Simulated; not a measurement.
All-electron atom: Hf+ in [Xe] 4f14 5d1 6s2.

All-electron calculation, scalar-relativistic Kohn-Sham, exchange-only PBE, spin-polarised, spherical densities, point nucleus; open shells are filled with parallel spins first (spin-orbit coupling, left out, can overturn this in heavy ions). Program: a radial shooting solver on a logarithmic mesh with Libxc functionals.

Energy parts (Ry):
total: -30147.5368
kinetic: 33045.6625
electron-nucleus: -74346.5912
Hartree: 11759.4611
exchange: -606.0692

Orbitals (lengths in bohr, moments of r in powers of bohr):
orbital,occ.,eigenvalue (Ry),<r>
1s down,1,-4799.323,0.01898
1s up,1,-4799.323,0.01898
2s up,1,-821.2726,0.08037
2s down,1,-821.2702,0.08037
2p up,3,-721.1506,0.07172
2p down,3,-721.1487,0.07172
3s down,1,-187.5720,0.2086
3s up,1,-187.5720,0.2086
3p up,3,-157.6684,0.2085
3p down,3,-157.6683,0.2085
3d up,5,-122.2983,0.1890
3d down,5,-122.2972,0.1890
4s up,1,-38.24923,0.4682
4s down,1,-38.24812,0.4682
4p up,3,-28.44107,0.4977
4p down,3,-28.44008,0.4977
4d up,5,-15.77437,0.5353
4d down,5,-15.77289,0.5352
5s up,1,-5.53394,1.134
5s down,1,-5.50332,1.132
5p up,3,-3.22043,1.338
5p down,3,-3.17683,1.333
4f up,7,-1.82849,0.6778
4f down,7,-1.82119,0.6750
6s up,1,-0.83626,3.132
6s down,1,-0.79206,3.192
5d up,1,-0.74215,2.191
5d down,0,-0.68506,2.221

The highest occupied level is 5d up at -10.097 eV. The density falls to 0.001 e/bohr^3 at r = 4.62 bohr.

Run time: the calculation behind this needed 0.39 s of wall time on one thread (processor not recorded).
